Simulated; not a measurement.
Am43+, 52 electrons, occupied as [Kr] 4d10 4f6. All-electron calculation, Dirac Kohn-Sham, LB94 model potential, spin-unpolarised, spherical densities, finite nucleus; open shells fill j = l - 1/2 first; Fermi nuclear charge, rms radius 5.9048 fm. Program: a radial shooting solver on a logarithmic mesh with Libxc functionals.

Normalised radial functions P(r) = r R(r) (large component), r in bohr:

```
   r/bohr * 3d5/2, o 4f5/2 (the largest magnitude, 2.71, reaches the edge; | marks zero, & curves that meet)
 0.001227 &
 0.001759 &
 0.002521 &
 0.003642 &
 0.005221 &
 0.007483 &
  0.01073 o*
  0.01537 o  *
  0.02204 o     *
  0.03158 |o           *
  0.04527 | o                      *
  0.06489 |    o                                   *
    0.093 |           o                                          *
   0.1333 |                       o                              *
   0.1926 |                                   &
   0.2761 |             *                        o
   0.3957 | *                         o
   0.5672 *          o
   0.8129 * o
```

3d5/2: eigenvalue -5630.9 eV, 0 radial nodes, <r> = 0.134 bohr, 90 % of the charge inside 0.206 bohr. 4f5/2: eigenvalue -2091.4 eV, 0 radial nodes, <r> = 0.294 bohr, 90 % of the charge inside 0.442 bohr.

Run time: the run behind this needed 0.08 s of wall time on one thread (processor not recorded).
